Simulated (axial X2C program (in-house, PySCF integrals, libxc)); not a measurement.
# Working with the constants of BhH

A bond curve at the PBE level, with spin–orbit coupling, was computed with an in-house relativistic program for diatomic molecules (basis Bh dyall-v3z [14s16p12d9f2g], H dyall-v3z [6s2p1d] (cores contracted in-house)) for the state Ω = 2 (⟨Sz⟩ = 1.81, ⟨Lz⟩ = 0.19 at PBE). Its fit gives Re = 1.6945 Å, ωe = 2038.8 cm⁻¹, ωexe = 41.4 cm⁻¹ and αe = 1.683e-01 cm⁻¹; the masses are 270.0000 and 1.0078 u. Two-component means X2C with spin–orbit coupling and atomic mean-field Coulomb and Gaunt terms.

Find the reduced mass, Be and the force constant.

From the PBE values: μ = 1.0041 u. Be = 16.8576/(μ Re²) = 5.847 cm⁻¹. k = 5.8918×10⁻⁷ μ ωe² = 2.46 mdyn/Å.

Estimate De from a Morse curve and compare with the computed well depth of 2.109 eV to Bh + H.

De(Morse) = ωe²/(4ωexe) = 3.112 eV against 2.109 eV computed, a ratio of 1.48. The extrapolation overshoots: the well softens faster than a Morse curve, or the lowest atomic limit lies below the one to which the curve heads.

Where do the fundamental and the first overtone lie?

ν(1←0) = ωe − 2ωexe = 1956.0 cm⁻¹; ν(2←0) = 2ωe − 6ωexe = 3829.2 cm⁻¹.

Estimate the centrifugal constant by the Kratzer relation.

D = 4Be³/ωe² = 1.92e-04 cm⁻¹.

A Morse curve ties αe to the other constants (Pekeris). How well does that hold?

αe(Morse) = 6Be²/ωe × (√(ωexe/Be) − 1) = 1.671e-01 cm⁻¹; the PBE curve gives 1.683e-01 cm⁻¹, a ratio of 0.99.

The state is one determinant whose occupation by symmetry is held fixed; it was picked as the lowest of a PBE0 search that is not exhaustive. De is counted from the lowest determinant-based energies of the atoms at the same level, without counterpoise correction. Density functionals use the spin component along the axis (collinear). The functionals have no current-density term, which raises determinants with orbital currents, atoms included. With several unpaired electrons one determinant need not be a pure state. A state of lower Ω lies just above, and one determinant can place such states too high, so the state shown need not be the lowest. The search has Ω = 0 only 0.12 eV up. Open-shell Ω = 0 determinants with evenly filled partner blocks cannot be reached by this program, so the Ω shown need not be the lowest component. PBE0 can misorder states that lie within some tenths of an eV, so this need not be the ground state of the molecule.

Run time: the run behind this (2 atoms in its input) needed 5.9 s (wall time) on one thread (processor not recorded).
